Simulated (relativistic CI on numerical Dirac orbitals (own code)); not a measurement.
Line list: Electric-dipole lines, Db6+

These numbers are calculated, not measured: Dirac-Coulomb-Breit CI, orbitals from a KLI potential per configuration, QED by a radiative potential, unscaled Slater integrals (own radial code, finite nucleus).

Configurations in the expansion (outside the closed core [Xe] 4f14 5d10): 5f13.6s2.6p6, 5f14.6s2.6p5, 5f13.6s2.6p5.6d, 5f12.6s2.6p6.6d, 5f12.6s2.6p6.7s, 5f13.6s2.6p5.6f, 5f12.6s2.6p6.5g, 5f13.6s2.6p5.7s, 5f12.6s2.6p6.7p, 5f13.6s.6p6.6d, 5f13.6s2.6p5.6g, 5f13.6s2.6p5.7p, 5f14.6s.6p6. Double excitations out of closed p, d and f shells are left out; levels of such configurations are missing from the list, as are those of other unlisted configurations, and high levels can miss mixing partners.

| λ vac (nm) | Lower | Upper | A (s⁻¹) | log gf | S velocity/length |
| --- | --- | --- | --- | --- | --- |
| 28.314 | 5f13.6s2.6p6 2F°_7/2 [1] | 5f13.6s2.6p5.7s 2D_5/2 [200] | 1.64e+10 | 0.07 | 0.36 |
| 30.453 | 5f13.6s2.6p6 2F°_7/2 [1] | 5f13.6s2.6p5.6d 2H_9/2 [174] | 5.44e+08 | -1.12 | 0.42 |
| 30.511 | 5f13.6s2.6p6 2F°_7/2 [1] | 5f13.6s2.6p5.6d 2D_5/2 [170] | 1.77e+09 | -0.83 | 0.49 |
| 30.683 | 5f13.6s2.6p6 2F°_7/2 [1] | 5f12.6s2.6p6.6d 2F_7/2 [168] | 6.85e+08 | -1.11 | 0.42 |
| 31.735 | 5f13.6s2.6p6 2F°_7/2 [1] | 5f13.6s2.6p5.6d 2G_9/2 [146] | 5.53e+08 | -1.08 | 0.41 |
| 33.948 | 5f14.6s2.6p5 2P°_3/2 [3] | 5f13.6s2.6p5.7s 2D_5/2 [200] | 1.67e+09 | -0.76 | 0.80 |
| 35.667 | 5f14.6s2.6p5 2P°_3/2 [3] | 5f13.6s2.6p5.7s 2F_5/2 [189] | 8.44e+08 | -1.01 | 0.84 |
| 35.727 | 5f13.6s2.6p6 2F°_5/2 [2] | 5f12.6s2.6p6.6d 2D_5/2 [126] | 8.41e+08 | -1.02 | 0.38 |
| 36.052 | 5f14.6s2.6p5 2P°_3/2 [3] | 5f12.6s2.6p6.6d 2P_1/2 [184] | 5.86e+09 | -0.64 | 0.76 |
| 36.191 | 5f14.6s2.6p5 2P°_3/2 [3] | 5f13.6s2.6p5.6d 4P_1/2 [183] | 6.10e+09 | -0.62 | 0.72 |
| 36.351 | 5f13.6s2.6p6 2F°_7/2 [1] | 5f12.6s2.6p6.6d 2F_7/2 [48] | 1.78e+09 | -0.55 | 0.38 |
| 36.536 | 5f14.6s2.6p5 2P°_3/2 [3] | 5f12.6s2.6p6.7s 4F_5/2 [180] | 9.43e+08 | -0.95 | 0.93 |
| 36.636 | 5f14.6s2.6p5 2P°_3/2 [3] | 5f12.6s2.6p6.6d 2P_3/2 [178] | 1.91e+09 | -0.81 | 0.78 |
| 36.657 | 5f14.6s2.6p5 2P°_3/2 [3] | 5f13.6s2.6p5.6d 2F_5/2 [177] | 1.18e+09 | -0.85 | 0.98 |
| 37.079 | 5f14.6s2.6p5 2P°_3/2 [3] | 5f13.6s2.6p5.6d 2P_3/2 [173] | 2.00e+10 | 0.22 | 0.77 |
| 37.104 | 5f14.6s2.6p5 2P°_3/2 [3] | 5f13.6s2.6p5.6d 4P_1/2 [172] | 6.49e+09 | -0.57 | 0.65 |
| 37.158 | 5f14.6s2.6p5 2P°_3/2 [3] | 5f13.6s2.6p5.6d 2D_5/2 [170] | 9.52e+09 | 0.07 | 0.96 |
| 37.506 | 5f14.6s2.6p5 2P°_3/2 [3] | 5f13.6s2.6p5.6d 4F_3/2 [167] | 1.95e+09 | -0.78 | 0.79 |
| 37.552 | 5f14.6s2.6p5 2P°_3/2 [3] | 5f12.6s2.6p6.6d 2D_5/2 [165] | 4.64e+09 | -0.23 | 1.03 |
| 38.470 | 5f14.6s2.6p5 2P°_3/2 [3] | 5f13.6s2.6p5.6d 2D_5/2 [153] | 8.78e+08 | -0.93 | 1.17 |

Terms are leading LS components. Brackets give the number of a level in order of energy, since labels repeat. The list gives strong lines, with weight on those to low levels, among the lowest 200 of 916 levels, so that lines to higher ones, which can be the strongest, are missing. Levels whose partners in the same complex of configurations lie outside the list can be far off, and so can their lines. Rates are taken at the computed energies, electric ones in the length gauge. A velocity-to-length ratio far from 1 marks an uncertain rate.

At this charge configurations can still be misplaced by up to about 7 % of their energy. Levels and lines within the n = 5 or 6 shells can be off by up to 10 % or somewhat more, and those that change n by about 2 %, since core polarisation is missing. Levels that differ in their count of f electrons can be misplaced by several ten thousand cm⁻¹, since the correlation energy of f electrons is missing or only estimated; rates across such gaps can be off by orders of magnitude.

Question: From the table, what is the radiative lifetime of 5f13.6s2.6p5.7s 2D_5/2?

Answer: The listed rates from this level add up to about 1.81e+10 s⁻¹, 100 % of its decay; with all channels τ = 5.51e-11 s.

LS names give the leading component of a level, which can be under half, so a name can repeat, a term be missing and a line seem to break the LS rules.

Time and hardware: the calculation behind this took 1.4 s of wall time on one thread of Intel Xeon 6975P-C (Granite Rapids). The host was shared with other jobs, which can slow a run.
